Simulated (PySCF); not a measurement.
[Cr(NCS)6]3-: Cr(III) (d3), charge -3. The structure is a PBE0-D3(BJ)/def2-SVP, IEF-PCM water geometry optimised for multiplicity 4; coordination octahedral, point group C1, metal–donor distances 1.99 Å.

Method (PySCF 2.14, density fitting): CASSCF(3,5) with orbitals averaged over all microstates of the shell, strongly contracted NEVPT2 on the averaged canonical orbitals; basis x2c-TZVPall on the metal, x2c-SVPall elsewhere; spin-free X2C; IEF-PCM water; spin-orbit coupling by state interaction with the mean-field operator over all roots.

CASSCF energies above the lowest CASSCF root:

```csv
state,CASSCF / cm⁻¹
4A2g-like,0
4T2g-like,17906
4T2g-like,17907
4T2g-like,17908
2Eg-like,18469
2Eg-like,18469
2T1g-like,19403
2T1g-like,19405
2T1g-like,19406
4T1g-like,26940
4T1g-like,26942
4T1g-like,26947
2T2g-like,27184
2T2g-like,27184
2T2g-like,27187
2A1g-like,33101
2T2g-like,36036
2T2g-like,36038
2T2g-like,36039
2T1g-like,36933
2T1g-like,36934
2T1g-like,36936
```

Q: How does dynamic correlation (SC-NEVPT2) move these states?

A: 
```
    state  NEVPT2 / cm⁻¹  shift / cm⁻¹
4A2g-like              0             0
4T2g-like          21174         +3269
4T2g-like          21177         +3270
4T2g-like          21176         +3268
 2Eg-like          16634         -1835
 2Eg-like          16634         -1835
2T1g-like          17538         -1865
2T1g-like          17541         -1864
2T1g-like          17539         -1867
4T1g-like          29581         +2642
4T1g-like          29579         +2637
4T1g-like          29582         +2635
2T2g-like          24891         -2293
2T2g-like          24893         -2291
2T2g-like          24897         -2290
2A1g-like          34739         +1638
2T2g-like          37571         +1535
2T2g-like          37573         +1535
2T2g-like          37575         +1536
2T1g-like          38201         +1268
2T1g-like          38202         +1268
2T1g-like          38203         +1268
```

NEVPT2 lifts 4T2g-like from 17906 to 21174 cm⁻¹; on the d shell alone it tends to overshoot states that fill the eg-type orbitals. NEVPT2 on the d shell alone tends to put d–d bands too high for such charged or covalently bound ions.

The PySCF run behind this (19 atoms in its input) took 2.4 min (wall time) on one thread of Arm Neoverse V2, with a peak memory of 1.3 GiB. The host was shared with other jobs, which can slow a run.
